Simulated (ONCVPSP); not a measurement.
## Hardness and transferability of assorted potentials

Generated with ld1.x 7.5 (TM, RRKJ, ultrasoft, PAW), atompaw 4.2 or ONCVPSP 4.0.1. The cutoff is in Ry: for ld1.x and atompaw files where the sum of valence levels is converged to 10 mRy in a Bessel basis, for ONCV files where the hardest occupied wave has 1 mHa per electron of residual kinetic energy. The error is the largest all-electron minus pseudo excitation energy over each file’s own four to seven test configurations (ionisations up to +4, promotions, holes and added fractions of an electron), all of which were solved. The labels leave out finer settings (local radius, basis sizes, second energies), which also bear on the numbers. Spin-polarised tests are not counted. The rows are a selection from randomly drawn settings: files with unsolved tests, undetermined cutoffs or missed reference levels are left out.

A true bound ghost makes a file unfit for plane-wave use even where its test errors are small: the radial tests pick states by their node count and pass the ghost by.

```csv
element,potential,cutoff (Ry),largest error (meV),bound ghosts
Fe,"ONCV, PBE, scalar-relativistic, rc 1.05/1.10/1.20/1.15 (spdf), local smoothed, core correction yes, reference 3s2 3p6 3d6 4s2, qcut 12.2/14.3/11/9.5, projectors 2/2/2/1",117,+1.9,none
Kr,"ONCV, PBE, scalar-relativistic, rc 1.18/1.40/1.04 (spd), local smoothed, core correction yes, reference 4s2 4p3, qcut 4.9/5.5/7.7, projectors 1/2/2",319,+3.2,"s, d"
Tc,"ONCV, PBE, scalar-relativistic, rc 1.50/1.60/1.40 (spd), local smoothed, core correction no, reference 4s2 4p6 4d5 5s1.5 5p0.5, qcut 6.9/10.8/6.3, projectors 2/2/2",60,-4.0,none
Bi,"ONCV, revPBE, scalar-relativistic, rc 1.90/2.25/1.10 (spd), local smoothed, core correction yes, reference 5d10 6s2 6p3, qcut 2.7/3.3/8.2, projectors 2/2/3",76,-149,"s, p"
Es,"ONCV, PBE, scalar-relativistic, rc 3.30/2.35/3.45/1.00 (spdf), local smoothed, core correction yes, reference 5f11 6p6 7s2, qcut 2/6.1/2.8/9.7, projectors 2/2/2/2",515,+119,"s, p, d"
```

Q: Fill in the row for Si: ONCV, PBEsol, scalar-relativistic, rc 1.70/2.40 (sp), local smoothed, core correction yes, reference 3s2 3p2, qcut 4.4/2.8, projectors 2/2.

A: cutoff 16 Ry, largest error -64 meV, bound ghosts: none.

Q: Fill in the row for Ni: ONCV, PBEsol, scalar-relativistic, rc 1.30/1.00/0.95/1.20 (spdf), local smoothed, core correction yes, reference 3s2 3p6 3d8 4s2, qcut 8.1/14.8/13.9/10.6, projectors 3/2/1/2.

A: cutoff 166 Ry, largest error -18 meV, bound ghosts: none.

Time and hardware: 7 timed runs behind this needed 2.5 to 9.1 s of wall time each (median 4.7 s), on one thread (processor not recorded).
